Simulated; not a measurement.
`C=N[SiH](C)[SiH3]` → `NC1C[SiH2][SiH2]1`  (isomerisation)

Computed with an electronic-structure code on PBE0-D4/def2-TZVP structures; ΔE is electronic, products minus reactants. CBS: MP2 limit from def2 TZ/QZ plus the TZ coupled-cluster correction, frozen cores. DFT in def2-TZVPP. B3LYP here is the variant with VWN-RPA as its local correlation; programs differ in this. Each species was taken in one conformer, which may not be the lowest.

| level | ΔE (kJ/mol) | difference from CCSD(T)/CBS |
| --- | --- | --- |
| PBE-D4 | 50.3 | -11.5 |
| PBE0-D4 | 44.6 | -17.2 |
| ωB97M-V | 58.6 | -3.2 |
| B2PLYP | 75.8 | 14.0 |
| B3LYP | 82.4 | 20.6 |
| MP2/def2-TZVPP | 57.2 | -4.6 |
| SCS-MP2/def2-TZVPP | 70.0 | 8.2 |
| CCSD(T)/def2-TZVPP | 65.8 | 4.0 |
| SCS-MP2/def2-QZVPP | 68.2 | 6.4 |
| CCSD/CBS(def2) | 64.1 | 2.3 |
| CCSD(T)/CBS | 61.8 | 0 |

Largest T1 diagnostic among the species: 0.013.

From PBE to PBE0 (25 % exact exchange), in def2-TZVPP and without D4, ΔE moves by −6.4 kJ/mol. The D4 term adds −4.2 kJ/mol with B3LYP and −1.7 kJ/mol with PBE0; it sums over pairs of atoms, weighted by their polarisabilities, and B3LYP, whose exchange is more repulsive, gets the larger term.

CCSD(T)/CBS has its own doubt, a few kJ/mol and more with outer-core shells, so smaller differences from it don't rank the levels.

Wall-clock times of runs on species here (14 atoms): PBE-D4/def2-TZVPP single point (2 runs), 3.7 to 5.5 s each; wB97M-V/def2-TZVPP single point (2 runs), 17 to 26 s each; MP2/def2-QZVPP single point (2 runs), 39 to 60 s each; CCSD(T)/def2-TZVPP single point (2 runs), 14 to 22 min each. They ran on 4 threads of Arm Neoverse N1 or Arm Neoverse V1. The hosts were shared with other jobs. The program was a development build.
